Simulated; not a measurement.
Values are calculated unless marked as measured or tabulated.
Np61+, configuration [Ar] 3d10 4s2 4p2.

Level of theory: non-relativistic Kohn-Sham, LDA (Slater exchange, Perdew-Wang correlation), spin-unpolarised, spherical densities, point nucleus; relativity is left out, which matters for an element this heavy (a radial shooting solver on a logarithmic mesh with Libxc functionals).

Energy parts (eV):
total: -631723.78
kinetic: 631634.09
electron-nucleus: -1359852.84
Hartree: 104290.12
exchange-correlation: -7795.16

Orbitals (lengths in bohr, moments of r in powers of bohr; <r^-3> diverges for s and p1/2; r(max) is where P^2 peaks):
orbital,occ.,eigenvalue (eV),r(max),<r>,<r^-3>,<r^4>
1s,2,-106328.9,0.01080,0.01626,-,3.142e-07
2s,2,-21441.30,0.05836,0.06790,-,0.00004853
2p,6,-20887.30,0.04514,0.05723,29200,0.00003000
3s,2,-7898.803,0.1559,0.1655,-,0.001412
3p,6,-7639.059,0.1458,0.1565,6960,0.001209
3d,10,-7165.159,0.1132,0.1352,1268,0.0007501
4s,2,-4022.370,0.3160,0.3157,-,0.01711
4p,2,-3904.781,0.3097,0.3099,2481,0.01637

The highest occupied level is 4p at -3904.8 eV. Virial ratio -V/T = 2.00014. The electron density at the nucleus is 5.814e+05 e/bohr^3. For comparison, the ionisation energy in NIST's Atomic Spectra Database is 4353 eV (theoretical). In exact Kohn-Sham theory the highest level is minus the ionisation energy; the functional's error, spin-orbit coupling or QED terms that a run lacks, the filling of open shells and the uncertainty of a tabulated value can all part the two. The density falls to 0.001 e/bohr^3 at r = 0.78 bohr.

Beside tabulated values, note that spin-unpolarised runs miss the spin-polarisation part of the exchange energy of open shells.

Time and hardware: the calculation behind this took 0.06 s of wall time on one thread (processor not recorded).
